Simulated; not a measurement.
Values are calculated unless marked as measured or tabulated.
Species: Yb33+. Configuration: [Ar] 3d10 4s2 4p5 4d2 (not the ground configuration). Code: a radial shooting solver on a logarithmic mesh with Libxc functionals. Model: Dirac Kohn-Sham, PBEsol, spin-unpolarised, spherical densities, point nucleus; open shells fill j = l - 1/2 first.

X-ray form factor f0, the Fourier transform of the density (f0(0) = 37):

sin(theta)/lambda (1/angstrom)  f0 (electrons)
0.05                                    36.945
0.1                                     36.782
0.15                                    36.512
0.2                                     36.141
0.25                                    35.675
0.3                                     35.120
0.4                                     33.779
0.5                                     32.197
0.6                                     30.457
0.8                                     26.820
1                                       23.392
1.25                                    19.803
1.5                                     17.026
2                                       13.021

Time and hardware: the calculation behind this took 0.16 s (wall time) on one thread of Arm Neoverse N1. The host was shared with other jobs.
